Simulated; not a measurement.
C2H10BNSi (`CNB(C)[SiH3]`). Total charge 0; spin multiplicity 1.

Z-matrix (Å, degrees):
```
C
N 1 1.446
H 1 1.094 2 111.2
H 1 1.094 2 111.3 3 120.5
H 1 1.088 2 110.1 3 -119.7
B 2 1.394 1 129.2 3 120.7
H 2 1.008 1 112.8 3 -59.4
Si 6 2.028 2 116.1 1 179.9
C 6 1.574 2 123.7 1 -0.2
H 8 1.493 6 112.3 2 121.4
H 8 1.493 6 112.1 2 -118.9
H 8 1.496 6 111.7 2 1.1
H 9 1.096 6 109.9 2 -121.0
H 9 1.093 6 115.9 2 1.2
H 9 1.095 6 110.1 2 123.5
```

Problem. What are the harmonic wavenumbers in cm⁻¹ at PBE0-D4/def2-TZVP (finite differences of forces, unscaled)? (An estimate is asked.)

Solution. The calculation gave: 60, 93, 108, 157, 169, 267, 344, 371, 548, 555, 602, 714, 822, 876, 893, 941, 943, 1034, 1054, 1140, 1166, 1316, 1372, 1446, 1453, 1465, 1487, 1488, 1560, 2174, 2192, 2193, 3034, 3039, 3091, 3094, 3117, 3164, 3609.

Problem. Is this a minimum?

Solution. Yes, all 39 modes are real.

Problem. Give the ideal-gas thermochemistry at 298.15 K and 1 bar (rigid rotor, harmonic oscillator; point group Cs, symmetry number 1).

Solution. Zero-point energy 317.9 kJ/mol; H(298) − E = 343.0 kJ/mol; entropy 375.3 J/(mol·K), of which translation 164.6, rotation 113.7, vibration 97.0; G(298) − E = 231.1 kJ/mol. Modes under 100 cm⁻¹ are hindered rotations or soft bends, so the harmonic entropy is rough.

Problem. And at 400, 500, 600, 800 and 1000 K?

Solution. 
```csv
T (K),H − E (kJ/mol),S (J/mol/K),G − E (kJ/mol)
400,357.7,417.5,190.7
500,374.9,455.8,147.0
600,394.5,491.4,99.6
800,439.3,555.6,-5.2
1000,490.0,612.1,-122.1
```

Problem. Rotational constants (cm⁻¹)?

Solution. 0.1976, 0.07045, 0.05393.

Wall-clock times of runs on this molecule (15 atoms): PBE0-D4/def2-TZVP relaxation, 25 s; PBE0-D4/def2-TZVP vibrational analysis, 4.3 min. They ran on 4 threads (processor not recorded). The program was a development build.
